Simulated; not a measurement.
Molecule: bromo(trifluoro)methane, CBrF3, charge 0, multiplicity 1. SMILES: FC(F)(F)Br
Coordinates optimised at B3LYP-D3(BJ)/def2-TZVP:
```xyz
5

F     -1.1956    -0.7173    -1.1179
C     -0.8186    -0.0586    -0.0267
F     -1.2666    -0.7099     1.0419
F     -1.3644     1.1531    -0.0488
Br     1.1243     0.0805     0.0367
```
Charge 0, spin multiplicity 1.

Quantity: vertical ionisation energy (to the doublet state of charge +1; each state is the SCF solution reached for its spin; the molecule has degenerate orbitals, so one determinant may break the symmetry), in eV. Valence correlation only, unless marked. Open shells are spin-unrestricted. Spin-orbit coupling is left out. Frozen are the shells of the preceding noble gas and the d and f shells that filled before the atom's block. Non-relativistic. Basis-set limits of correlation are two-point, X^-3; Hartree-Fock from the larger set.

| level | program | vertical ionisation energy (eV) |
|---|---|---|
| PBE/def2-TZVPD | unnamed code | … |
| r2SCAN/def2-TZVPD | unnamed code | … |
| BHLYP/def2-TZVPD | unnamed code | 11.91 |
| CAM-B3LYP/def2-TZVPD | unnamed code | 11.99 |
| wB97M-V/def2-TZVPD | unnamed code | 11.88 |
| wB97X-V/def2-TZVPD | unnamed code | 11.95 |
| SCS-MP2/aug-cc-pVDZ | unnamed code | 11.81 |
| CCSD/aug-cc-pVDZ | unnamed code | … |
| CCSD/aug-cc-pVQZ | unnamed code | … |
| CCSD(T)/CBS(aug-cc-pVTZ,aug-cc-pVQZ) | unnamed code | 12.09 |

**Question.** Fill in the missing entries.

**Answer.** 
- PBE/def2-TZVPD, vertical ionisation energy (eV): 11.64
- r2SCAN/def2-TZVPD, vertical ionisation energy (eV): 11.80
- CCSD/aug-cc-pVDZ, vertical ionisation energy (eV): 11.78
- CCSD/aug-cc-pVQZ, vertical ionisation energy (eV): 11.98
